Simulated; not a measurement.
At XLI, 45 electrons, occupied as [Kr] 4d9.

All-electron calculation, scalar-relativistic Kohn-Sham, SCAN, spin-polarised, spherical densities, finite nucleus; open shells are filled with parallel spins first (spin-orbit coupling, left out, can overturn this in heavy ions); meta-GGA in the generalised Kohn-Sham scheme; Fermi nuclear charge, rms radius 5.5391 fm. Program: a radial shooting solver on a logarithmic mesh with Libxc functionals.

Energy parts (eV):
total: -595926.46
kinetic: 684083.96
electron-nucleus: -1411964.29
Hartree: 141254.54
exchange-correlation: -9300.67

Orbitals (lengths in bohr, moments of r in powers of bohr; r(max) is where P^2 peaks; r(90%) holds 90 % of the orbital's charge):
orbital	occ.	eigenvalue (eV)	r(max)	<r^2>	r(90%)	<r>
1s up	1	-97691.99	0.009300	0.0003253	0.0281	0.01529
1s down	1	-97691.90	0.009300	0.0003253	0.0281	0.01529
2s up	1	-19160.47	0.05429	0.004908	0.100	0.06429
2s down	1	-19159.65	0.05429	0.004908	0.100	0.06429
2p up	3	-16554.41	0.04556	0.004237	0.0961	0.05883
2p down	3	-16553.54	0.04556	0.004237	0.0961	0.05883
3s up	1	-5978.990	0.1527	0.03104	0.241	0.1647
3s down	1	-5978.363	0.1527	0.03103	0.241	0.1647
3p up	3	-5233.064	0.1535	0.03232	0.249	0.1670
3p down	3	-5232.339	0.1535	0.03231	0.249	0.1670
3d up	5	-4514.249	0.1253	0.02672	0.234	0.1514
3d down	5	-4513.181	0.1254	0.02672	0.234	0.1514
4s up	1	-2552.698	0.3311	0.1302	0.482	0.3403
4s down	1	-2549.064	0.3311	0.1303	0.482	0.3404
4p up	3	-2285.279	0.3458	0.1429	0.508	0.3555
4p down	3	-2281.759	0.3459	0.1430	0.508	0.3556
4d up	5	-2001.375	0.3423	0.1455	0.520	0.3568
4d down	4	-1997.882	0.3423	0.1456	0.520	0.3569

The highest occupied level is 4d down at -1997.9 eV. For comparison, the ionisation energy in NIST's Atomic Spectra Database is 2007 eV (theoretical). In exact Kohn-Sham theory the highest level is minus the ionisation energy, but local and semilocal functionals leave it too shallow, through self-interaction and a potential that decays too fast; potentials with the right tail come closer. Summed over all electrons, <r^2> = 2.987 bohr^2, which gives a Langevin (diamagnetic) susceptibility term of -2.37 x 10^-6 cm^3/mol. Spin moment in Bohr magnetons: 1. The spin density at the nucleus is 7.54 e/bohr^3 (1s -3.38, 2s -3.37, 3s 3.63, 4s 10.66). The electron density at the nucleus is 3.804e+06 e/bohr^3 (large components only).

Cost: the run behind this took 0.22 s on one thread (processor not recorded).
